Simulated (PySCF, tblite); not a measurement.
A set of runs on `[H]/[C]=C(/C=C)[O][GeH3]` [radical]; the geometry of each is named by its level. Settings lines and outputs come from a driver script.

Compound: C4H7GeO (doublet state).
SMILES with atom numbers: `[H]/[C:1]=[C:2](/[CH:3]=[CH2:4])[O:5][GeH3:6]` (hydrogens: H7 on C1; H8 on C3; H9, H10 on C4; H11, H12, H13 on Ge6)

Step 1: GFN2-xTB geometry optimisation, gas phase (tblite 0.8.0) (from a force-field or distance-geometry start)
```json
{"job": {"kind": "relax", "xc": "GFN2-xTB", "basis": "xTB"}, "charge": 0, "multiplicity": 2}
```
```
step      E/eV     max force
  0    -488.95571    2.375
  1    -489.03944    1.577
  2    -489.09408    0.659
...
 40    -489.28485    0.016
 41    -489.28489    0.021
 42    -489.28493    0.023
 43    -489.28495    0.013
 44    -489.28496    0.005
```

Energy lowered by 7.6 kcal/mol over 44 steps; largest atomic force 0.005 eV/Å at the end. «max force» is the largest atomic force in eV/Å.

Step 2: GFN2-xTB harmonic vibrations, gas phase (tblite 0.8.0) (on the GFN2-xTB geometry)
```json
{"job": {"kind": "ir", "xc": "GFN2-xTB", "basis": "xTB"}, "charge": 0, "multiplicity": 2}
```
```
(table of modes left out)
```

33 modes from 67 to 3153 cm⁻¹ (unscaled, harmonic); zero-point energy 53.5 kcal/mol; all wavenumbers are real at this level.

Step 3: UKS B3LYP, def2-TZVP with a decontracted core on Ge, pcH-1 on C H O, non-relativistic, mean-field spin-orbit, GIAO (PySCF 2.14.0) (on the GFN2-xTB geometry)
```json
{"job": {"kind": "epr", "basis": "pcH-1"}, "charge": 0, "multiplicity": 2}
```
```
...
E = -2308.81906748 Eh   <S^2> = 0.7622 (exact 0.7500)
g shifts (ppm)      1          2          3
  rmc          -160       -160       -160
  gc             31         14          3
  oz_so       -1013       1016       1116
  total       -1142        870        959
hyperfine (MHz)  atom isotope    a_iso     a_fc   dipolar eigenvalues
    0   13C     344.34     344.46    -82.72    -57.16    139.88
    1   13C      26.14      26.12    -17.73      2.84     14.89
    2   13C      30.73      30.74     -3.92      1.03      2.89
    3   13C       4.88       4.87     -7.79      2.67      5.12
    4   17O     -20.71     -20.68    -30.22     11.91     18.30
    5  73Ge      -0.14      -0.12     -0.23      0.03      0.20
    6    1H      19.08      19.08    -32.71     -7.72     40.43
    7    1H       0.08       0.08     -5.44     -2.92      8.36
    8    1H       2.67       2.67     -2.01     -1.57      3.58
    9    1H       5.37       5.37     -1.09     -1.09      2.18
   10    1H      -0.72      -0.72     -2.01     -1.62      3.64
   11    1H      -0.83      -0.83     -1.13     -0.77      1.90
   12    1H      -0.72      -0.72     -2.01     -1.62      3.64
```

⟨S²⟩ 0.762; g_iso 2.0025. rmc, gc and oz_so are the mass-correction, gauge-correction and orbital-Zeeman/spin–orbit parts of the g shift along its three principal axes; a_iso is the isotropic hyperfine coupling and a_fc its Fermi-contact part. The log counts atoms from 0, this text from 1.

**Question.** CPU time on one thread of an Arm Neoverse N1, no GPU, shared host?

**Answer.** Step 3 CPU time: 3.6 min.

Geometry of the electronic-property runs (GFN2-xTB):
```
atom  x, y, z in Å
C1     0.360   -1.059    1.741
C2    -0.248   -0.477    0.741
C3    -1.653   -0.725    0.421
C4    -2.291   -0.147   -0.588
O5     0.384    0.420   -0.097
Ge6    2.049    0.960   -0.021
H7     1.330   -1.067    2.187
H8    -2.147   -1.427    1.077
H9    -1.790    0.552   -1.236
H10   -3.327   -0.351   -0.796
H11    2.301    1.643    1.292
H12    2.057    1.891   -1.181
H13    2.971   -0.212   -0.192
```

 (This holds for the electronic-property runs.)

One conformer stands for the species.
